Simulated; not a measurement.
Problem. Cm52+, configuration [Ar] 3d10 4s2 4p4 4d8 5s2 (not the ground configuration). Method: Dirac Kohn-Sham, LDA (Slater exchange, Perdew-Wang correlation), spin-unpolarised, spherical densities, finite nucleus; open shells fill j = l - 1/2 first; Fermi nuclear charge, rms radius 5.8153 fm; computed with a radial shooting solver on a logarithmic mesh with Libxc functionals. Some entries of the table are withheld. Estimate them.

orbital,occ.,eigenvalue (Ry),<r> (bohr),r(max) (bohr)
1s1/2,2,-9627.155,0.01282,0.007518
2s1/2,2,-1988.978,0.05292,0.04549
2p1/2,2,-1930.577,0.04254,0.03201
2p3/2,4,-1582.370,0.05331,0.04148
3s1/2,2,-652.3286,(1),0.1282
3p1/2,2,-625.6795,(2),0.1182
3p3/2,4,-542.8326,(3),0.1366
3d3/2,4,-501.0446,0.1260,(4)
3d5/2,6,-484.5491,0.1314,(5)
4s1/2,2,(6),0.2788,0.2743
4p1/2,2,-280.8155,0.2738,0.2684
4p3/2,2,-254.0121,0.3022,0.2983
4d3/2,4,(7),0.2894,0.2813
4d5/2,4,(8),0.2971,0.2892
5s1/2,2,-164.1946,0.4843,(9)

Solution. 
(1) 3s1/2 <r> (bohr): 0.1369
(2) 3p1/2 <r> (bohr): 0.1281
(3) 3p3/2 <r> (bohr): 0.1466
(4) 3d3/2 r(max) (bohr): 0.1045
(5) 3d5/2 r(max) (bohr): 0.1093
(6) 4s1/2 eigenvalue (Ry): -292.8442
(7) 4d3/2 eigenvalue (Ry): -235.4629
(8) 4d5/2 eigenvalue (Ry): -230.1351
(9) 5s1/2 r(max) (bohr): 0.4971

Cost: the calculation behind this needed 0.13 s of wall time on one thread (processor not recorded).
